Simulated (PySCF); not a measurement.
**How methods differ on the ionisation energy of Lr⁸⁰⁺**

Lr⁸⁰⁺ [Ar] 3d5 (6S) → Lr⁸¹⁺ [Ar] 3d4 (5D), as a difference of total energies. Calculation: PySCF 2.14, in an even-tempered Gaussian basis (16 s from 29 bohr⁻², ratio 2.5; 13 p from 37 bohr⁻², ratio 2.5; 7 d from 37 bohr⁻², ratio 2.5; 4 f from 140 bohr⁻², ratio 2.7; 3 g from 210 bohr⁻², ratio 2.7); scalar relativity by spin-free X2C-1e. Correlated levels: outer shells: [Ne] frozen; virtual orbitals above 40 to 60 times the deepest correlated orbital energy dropped. The calculations carry no spin-orbit coupling.

| method | ionisation energy (eV) |
| --- | --- |
| UHF | 11103.9 |
| LDA | 11095.7 |
| PBE | 11095.4 |
| PBE0 | 11098.1 |
| r2SCAN | 11099.5 |
| PBEsol | 11095.2 |
| B97-3 | 11098.7 |
| MP2 (outer shells) | 11104.2 |
| SCS-MP2 (outer shells) | 11103.7 |

Spin-orbit coupling is strong in these open shells (close to jj coupling). The scalar numbers leave it out and a first-order estimate fails, so it can dominate the gap to the real levels.

Breit and QED terms and the two-electron picture change are absent.

For comparison: 10920 ± 150 eV (theoretical estimate listed by NIST; NIST Atomic Spectra Database, ionization energies).
